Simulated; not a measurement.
Input:

Input:
```yaml
crystal:
  periodic: [false, false, false]
  atoms:
    - {symbol: As, position_ang: [-0.02388811, -0.04908631, -0.02812370]}
    - {symbol: H, position_ang: [-0.00211194, 1.45250692, -0.32091890]}
    - {symbol: H, position_ang: [0.79041952, 0.16734137, 1.24900104]}
basis:
  gaussian:
    orbitals: def2-SVPD
total_charge: -1
magnetization: {spin_polarized: false}
correlation: {method: ccsd_t, electrons: outside_noble_gas}
```

**Question.** Which total energy does the run end on?

**Answer.** -2235.21748 Eh (CCSD(T)/def2-SVPD). The basis has 54 functions.

This state (charge -1, singlet) is run at the relaxed geometry of the species with charge 0 and multiplicity 2.
